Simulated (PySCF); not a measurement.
A spin–spin coupling run with PySCF (density fitting, non-relativistic, gas phase) on SMILES C[C](=O)[GeH2][C](=O)O, C3H6GeO3:

```
$ OMP_NUM_THREADS=1 python probes_run.py task.json out

{"job": {"kind": "j", "xc": "B3LYP", "basis": "pcJ-1"}, "charge": 0, "multiplicity": 1}
C     -1.880087     0.266467     0.731011
C     -1.355455    -0.442557    -0.482904
O     -2.006061    -0.646563    -1.475164
Ge     0.564809    -1.045333    -0.437670
C      1.624984     0.599506    -0.041001
O      1.254190     1.443618     0.733679
O      2.779262     0.684020    -0.706677
H     -1.185611     1.073806     1.015136
H     -1.906961    -0.439349     1.577942
H     -2.889896     0.655080     0.537742
H      0.833261    -2.000064     0.740735
H      0.967937    -1.681110    -1.771639
H      3.205174     1.515875    -0.431266
```

Hardware: 1 thread of an Arm Neoverse V2, shared host. The job also computes field gradients.

Q: How large is the calculation?

A: 80 electrons, 263 basis functions and 1083 auxiliary functions.

Q: How long does it take, and how much memory does it need?

A: 48 s of wall time, with 14 SCF cycles; peak memory 1.1 GiB. Times on a shared host scatter by some tens of per cent.

Q: And these other runs on the same molecule and hardware: GIAO shielding at PBE0/pcSseg-1; GIAO shielding at wB97X-D/pcSseg-2?

A: PBE0/pcSseg-1: 173 functions, 20 s; wB97X-D/pcSseg-2: 363 functions, 86 s.
